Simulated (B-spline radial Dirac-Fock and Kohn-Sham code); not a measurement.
## Energy-loss ionisation edge N2 of Re

System: the Re atom, [Xe] 4f14 5d5 6s2. The computed values come from an atomic code on a B-spline grid: the first Born approximation with generalised oscillator strengths from a Dirac-Hartree-Slater potential (longitudinal and transverse terms; continuum final states only, so no white lines or fine structure). The edge is taken at 518.7 eV (tabulated value).

Input file task.json (cfg lists n, l and occupation; rrms is the nuclear radius in fm):

```json
{"items": [{
  "Z": 75,
  "q": 0,
  "cfg": [[1, 0, 2], [2, 0, 2], [2, 1, 6], [3, 0, 2], [3, 1, 6], [3, 2, 10], [4, 0, 2], [4, 1, 6], [4, 2, 10], [4, 3, 14], [5, 0, 2], [5, 1, 6], [5, 2, 5], [6, 0, 2]],
  "A": 187,
  "rrms": 5.3698,
  "do": "eels",
  "beams": [[60, 5], [60, 10], [60, 50], [80, 10], [80, 20], [100, 5], [100, 20], [100, 50], [120, 5], [120, 100], [200, 5], [300, 10], [300, 50], [300, 100]],
  "edges": {"N2": 518.7}
}]}
```

Launch: `python xray2_run.py task.json out`

Edge shape dσ/dE in barn per eV:

| E − edge (eV) | 120 kV, 5 mrad | 120 kV, 100 mrad | 200 kV, 5 mrad |
| --- | --- | --- | --- |
| 1 | 1.08 | 5.74 | 1.17 |
| 3 | 1.08 | 5.69 | 1.18 |
| 6 | 1.08 | 5.65 | 1.18 |
| 10 | 1.08 | 5.67 | 1.18 |
| 15 | 1.08 | 5.78 | 1.18 |
| 20 | 1.07 | 5.87 | 1.17 |
| 30 | 1.04 | 5.85 | 1.14 |
| 40 | 0.998 | 5.70 | 1.10 |
| 50 | 0.957 | 5.51 | 1.06 |
| 65 | 0.901 | 5.22 | 1.01 |
| 80 | 0.854 | 4.95 | 0.959 |
| 100 | 0.797 | 4.69 | 0.903 |
| 125 | 0.731 | 4.46 | 0.838 |
| 150 | 0.672 | 4.30 | 0.779 |
| 200 | 0.569 | 4.07 | 0.674 |
| 250 | 0.482 | 3.88 | 0.584 |
| 300 | 0.409 | 3.66 | 0.506 |

For the first setting the maximum lies 10 eV above the edge. The intensity 300 eV above the edge is 38 % of the maximum.
